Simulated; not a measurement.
Neutral berkelium inside a hard spherical wall (all orbitals vanish at R), configuration held at [Rn] 5f9 7s2 and not refilled when levels cross. Calculated with a radial shooting solver on a logarithmic mesh with Libxc functionals: scalar-relativistic Kohn-Sham, PBEsol, spin-polarised, spherical densities, finite nucleus; open shells are filled with parallel spins first (spin-orbit coupling, left out, can overturn this in heavy ions); Fermi nuclear charge, rms radius 5.82 fm (estimated from 0.836 A^(1/3) + 0.57 fm). Eigenvalues in eV for spin up, with the zero of energy where the potential of the charges vanishes at infinity; a dash marks a level that is unbound or too diffuse for the functional's potential to be trusted. A positive occupied level is held by the wall or, in an anion where self-interaction has pushed it up, behind a barrier. The pressure on the wall is -dE/dV.

R (bohr)  E (hartree)  kinetic (hartree)    e(6s)    e(6p)   e(5f)   e(7s)  e(6d, empty)  e(7p, empty)  pressure (GPa)
free      -32040.7062          38527.232  -55.428  -24.595  -4.722  -4.076        -1.131        -0.891               0
15        -32040.7062          38527.232  -55.427  -24.594  -4.720  -4.074        -1.128        -0.867        0.000124
12        -32040.7060          38527.235  -55.404  -24.571  -4.698  -4.057        -1.099        -0.763         0.00430
7         -32040.6695          38527.476  -54.365  -23.555  -3.674  -3.006         0.005         1.656            1.70
6         -32040.6086          38527.789  -53.428  -22.662  -2.746  -1.741         1.075         4.081            6.31
5         -32040.4327          38528.598  -51.669  -21.031  -0.971   1.290         3.269         9.440            27.7
2.5       -32031.2295          38566.183  -21.748   11.523  32.518  89.086        51.424        126.78            6870
1.5       -31943.2754          38867.085   140.38   217.84  164.85  555.88        315.94        657.92          292000

Cost: 8 timed runs behind this took 0.36 to 0.5 s of wall time each (median 0.45 s), on one thread (processor not recorded).
